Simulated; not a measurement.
Reaction (substitution at a C–Ga bond): `[CH3][Ga]([SH])[SH]` + `[OH][In]([F])[SH]` → `C[O][In]([F])[SH]` + `[SH][GaH][SH]`

Isolated molecules relaxed with PBE0-D4/def2-TZVP; ΔE leaves out vibrations. CBS: MP2 limit from def2 TZ/QZ plus the TZ coupled-cluster correction, frozen cores. Functionals use def2-TZVPP. Elements past krypton have def2 core potentials. For Ga, In outer-core shells are correlated without core-valence functions, which leaves a few kJ/mol of doubt a bond. Scalar relativity is left out up to krypton. Each species was taken in one conformer, which may not be the lowest.

Task: Is it downhill or uphill in electronic energy at CCSD(T)/CBS, and by how much? (An estimate is asked.)

Result: the program gave: Uphill: ΔE = +107.2 kJ/mol.

Task: What do these levels give: ωB97X-V, B2PLYP, MP2/def2-TZVPP, CCSD/def2-TZVPP, CCSD(T)/def2-TZVPP, MP2/def2-QZVPP? (Estimate.)

Result: Computed: ωB97X-V 96.8, B2PLYP 100.5, MP2/def2-TZVPP 113.4, CCSD/def2-TZVPP 102.3, CCSD(T)/def2-TZVPP 103.4, MP2/def2-QZVPP 115.1 kJ/mol.

Largest T1 diagnostic among the species: 0.016.

In def2-TZVPP, CCSD(T) changes the Hartree–Fock value by +16.6 kJ/mol (the triples alone add +1.1 kJ/mol) and MP2 changes it by +26.5 kJ/mol.

Wall times of runs on species here (6 to 9 atoms): PBE0-D4/def2-TZVPP single point (4 runs), 2.5 to 3.8 s each; PBE0-D4/def2-TZVP vibrational analysis (3 runs), 2 to 2.2 min each. They ran on 2 to 4 threads of various AMD EPYC and Intel Xeon processors (where recorded). Some hosts were shared, and the program was a development build.
